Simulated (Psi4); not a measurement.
C3H7O2, doublet, at a GFN2-xTB geometry. Base run: PBE0/6-31G run with Psi4.

Geometry (Å):
```xyz
12

C      1.9902     0.4047     0.0123
O      1.1231    -0.6226    -0.3985
C     -0.1677    -0.2381    -0.6749
C     -1.0535    -0.0549     0.6618
O     -2.2416     0.3709     0.3579
H      2.0042     1.2273    -0.7108
H      1.6937     0.8015     0.9915
H      2.9813    -0.0375     0.0912
H     -0.6412    -1.0456    -1.2349
H     -0.2316     0.7059    -1.2278
H     -1.0152    -1.0189     1.2069
H     -0.4571     0.7105     1.2128
```
Charge 0, spin multiplicity 2.
Orbitals are unrestricted.
All else is at Psi4's defaults (density fitting, Cartesian functions).
Base energy -268.48252 Eh.

Each row names what was changed in the base input (with any setting that the change needs).

```
change                         ΔE vs base (eV)  <S^2>  SCF cycles  dipole (D)
-----------------------------  ---------------  -----  ----------  ----------
base                                      0.00  0.755          11        2.86
charge = 0; multiplicity = 6             16.39  8.762          14        1.27
charge = 0; multiplicity = 4                 ?      ?          16           ?
charge = 1; multiplicity = 3              9.01  2.010          12           -
charge = 1; multiplicity = 1              9.95  0.000          12           -
charge = -1; multiplicity = 1                ?  0.000          10           -
charge = 2; multiplicity = 2             25.91  0.798          20           -
```

Problem. What belongs in the gaps?

Solution. 
- charge = 0; multiplicity = 4, ΔE vs base (eV): 7.43
- charge = 0; multiplicity = 4, <S^2>: 3.760
- charge = 0; multiplicity = 4, dipole (D): 0.65
- charge = -1; multiplicity = 1, ΔE vs base (eV): -0.77

Open shells are given as the SCF converged; they aren't shown to be the lowest states, and a large step between rows can be another state.

All states are at the same geometry, so the differences are vertical. Another spin state of an ion may lie lower. Anions depend strongly on diffuse functions, and one that lies above the neutral species isn't bound at this level. A row whose <S^2> is well above S(S+1) is a mixture of spin states.
